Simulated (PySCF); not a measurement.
**SMILES C[C@]1(CF)C[C@@]1(F)Br, C$_{5}$H$_{7}$BrF$_{2}$**

Molfile (atoms numbered from 1):
```
C5H7BrF2
     RDKit          3D

 15 15  0  0  0  0  0  0  0  0999 V2000
    1.2036   -1.0070    0.2427 C   0  0  0  0  0  0  0  0  0  0  0  0
    0.0268   -0.0920   -0.0176 C   0  0  2  0  0  0  0  0  0  0  0  0
   -1.2565   -0.8304   -0.3337 C   0  0  0  0  0  0  0  0  0  0  0  0
   -1.1036   -1.5451   -1.4954 F   0  0  0  0  0  0  0  0  0  0  0  0
    0.2706    1.2358   -0.7097 C   0  0  0  0  0  0  0  0  0  0  0  0
   -0.0465    1.1950    0.7459 C   0  0  2  0  0  0  0  0  0  0  0  0
    0.9393    1.4743    1.6278 F   0  0  0  0  0  0  0  0  0  0  0  0
   -1.7157    1.8976    1.4183 Br  0  0  0  0  0  0  0  0  0  0  0  0
    1.3713   -1.6357   -0.6295 H   0  0  0  0  0  0  0  0  0  0  0  0
    1.0010   -1.6472    1.0998 H   0  0  0  0  0  0  0  0  0  0  0  0
    2.1050   -0.4343    0.4437 H   0  0  0  0  0  0  0  0  0  0  0  0
   -1.5018   -1.5540    0.4518 H   0  0  0  0  0  0  0  0  0  0  0  0
   -2.0990   -0.1502   -0.4921 H   0  0  0  0  0  0  0  0  0  0  0  0
   -0.4821    1.6125   -1.3858 H   0  0  0  0  0  0  0  0  0  0  0  0
    1.2831    1.4887   -0.9881 H   0  0  0  0  0  0  0  0  0  0  0  0
  2  1  1  1
  2  3  1  0
  3  4  1  0
  2  5  1  0
  5  6  1  0
  6  7  1  1
  6  8  1  0
  6  2  1  0
  1  9  1  0
  1 10  1  0
  1 11  1  0
  3 12  1  0
  3 13  1  0
  5 14  1  0
  5 15  1  0
M  END
```

Method: PySCF, TDDFT BHandHLYP/def2-SVPD circular dichroism and optical rotation, one conformer, gas phase. Geometry: GFN2-xTB.

The molecule is flexible and this is one conformer; a measurement averages over conformers. The calculation is non-relativistic, which matters for the atoms heavier than Zn. States above about 9.2 eV (minus the energy of the highest occupied orbital) lie near or above the ionisation threshold and depend on the basis.

Stereocentres: C2 R, C6 R.

**Question.** Give the optical rotatory dispersion at 633, 589.3, 546, 436, 405, 365, 355 nm.

**Answer.** [α] in deg dm⁻¹ (g/mL)⁻¹:
| λ (nm) | origin-invariant length gauge | modified velocity gauge | length gauge (centre of mass) | isotropic polarisability (au) |
| --- | --- | --- | --- | --- |
| 633 | -12.4 | -7.9 | -13.0 | 80.2 |
| 589.3 | -14.3 | -8.9 | -15.0 | 80.5 |
| 546 | -16.6 | -10.2 | -17.4 | 80.8 |
| 436 | -25.3 | -14.2 | -26.5 | 82.1 |
| 405 | -28.7 | -15.3 | -30.2 | 82.7 |
| 365 | -33.6 | -15.7 | -35.4 | 83.7 |
| 355 | -34.9 | -15.4 | -36.7 | 84.0 |

**Question.** And for the mirror image at 589.3 nm?

**Answer.** +14.3 deg dm⁻¹ (g/mL)⁻¹ (origin-invariant length gauge): the same size and the opposite sign.

**Question.** What is the molar rotation [Φ] = [α]·M/100 of the geometry above at 589.3 nm?

**Answer.** With M = 185.01 g/mol, -26.5 deg cm² dmol⁻¹ (origin-invariant length gauge).

The first excitation lies at 6.02 eV (206 nm) with R = +1.2 × 10⁻⁴⁰ esu² cm² (velocity form).

Cost: the PySCF run behind this (15 atoms in its input) took 3.3 min of wall time on one thread of Arm Neoverse N1, with a peak memory of 1.1 GiB. The host was shared with other jobs.
